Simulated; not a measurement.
BH2(NMe2) (C₂H₈BN), 12 atoms. Hardware: 4 threads of Intel Xeon on a shared host.

Correlated methods freeze 4 core orbitals.

Question: How many basis functions does each of these runs have, and roughly what does it cost? PBE0-D4/def2-SVP, charge 0 singlet, energy, from earlier orbitals; ωB97X-V/def2-TZVP, charge 0 singlet, energy, from earlier orbitals; r2SCAN-D4/def2-TZVP, charge 1 doublet at the geometry of the charge 0 singlet, energy, from earlier orbitals; PBE0-D4/def2-TZVP, charge 0 triplet at the geometry of the charge 0 singlet, energy; PBE0-D4/def2-TZVP, charge 0 singlet, energy, from earlier orbitals; CCSD(T)/def2-TZVPP, charge 0 singlet, energy, from earlier orbitals; HF/STO-3G, charge 0 singlet, energy; PBE-D4/def2-SVP, charge 0 singlet, relaxation, 4 steps; PBE0-D4/def2-SVP, charge 0 singlet, energy with a search over starts; r2SCAN-D4/def2-TZVP, charge 0 singlet, energy and forces, from earlier orbitals; PBE-D4/def2-TZVP, charge 1 doublet at the geometry of the charge 0 singlet, energy, from earlier orbitals; r2SCAN-D4/def2-TZVP, charge 0 triplet at the geometry of the charge 0 singlet, energy, from earlier orbitals.

Answer: Other jobs shared the machine, so times can vary by a factor of up to 3. A dash marks memory too small to be measured apart from the calling script's.

```json
{"run": "HF/STO-3G, charge 0 singlet, energy", "functions": "28", "fitting or Cholesky vectors": "382", "wall time": "0.57 s", "peak host memory (GiB)": "–"}
{"run": "PBE0-D4/def2-SVP, charge 0 singlet, energy, from earlier orbitals", "functions": "96", "fitting or Cholesky vectors": "1106", "wall time": "3.1 s", "peak host memory (GiB)": "–"}
{"run": "PBE0-D4/def2-SVP, charge 0 singlet, energy with a search over starts", "functions": "96", "fitting or Cholesky vectors": "1106", "wall time": "4 s", "peak host memory (GiB)": "–"}
{"run": "PBE0-D4/def2-TZVP, charge 0 singlet, energy, from earlier orbitals", "functions": "172", "fitting or Cholesky vectors": "1036", "wall time": "4.8 s", "peak host memory (GiB)": "–"}
{"run": "r2SCAN-D4/def2-TZVP, charge 0 singlet, energy and forces, from earlier orbitals", "functions": "172", "fitting or Cholesky vectors": "1036", "wall time": "5.5 s", "peak host memory (GiB)": "–"}
{"run": "PBE-D4/def2-TZVP, charge 1 doublet at the geometry of the charge 0 singlet, energy, from earlier orbitals", "functions": "172", "fitting or Cholesky vectors": "1036", "wall time": "5.5 s", "peak host memory (GiB)": "–"}
{"run": "PBE0-D4/def2-TZVP, charge 0 triplet at the geometry of the charge 0 singlet, energy", "functions": "172", "fitting or Cholesky vectors": "1036", "wall time": "7 s", "peak host memory (GiB)": "–"}
{"run": "r2SCAN-D4/def2-TZVP, charge 0 triplet at the geometry of the charge 0 singlet, energy, from earlier orbitals", "functions": "172", "fitting or Cholesky vectors": "1036", "wall time": "7.5 s", "peak host memory (GiB)": "–"}
{"run": "r2SCAN-D4/def2-TZVP, charge 1 doublet at the geometry of the charge 0 singlet, energy, from earlier orbitals", "functions": "172", "fitting or Cholesky vectors": "1036", "wall time": "8.6 s", "peak host memory (GiB)": "–"}
{"run": "ωB97X-V/def2-TZVP, charge 0 singlet, energy, from earlier orbitals", "functions": "172", "fitting or Cholesky vectors": "1036", "wall time": "9 s", "peak host memory (GiB)": "–"}
{"run": "PBE-D4/def2-SVP, charge 0 singlet, relaxation, 4 steps", "functions": "96", "fitting or Cholesky vectors": "1106", "wall time": "15 s", "peak host memory (GiB)": "–"}
{"run": "CCSD(T)/def2-TZVPP, charge 0 singlet, energy, from earlier orbitals", "functions": "236", "fitting or Cholesky vectors": "1375", "wall time": "4.6 min", "peak host memory (GiB)": "1.9"}
```
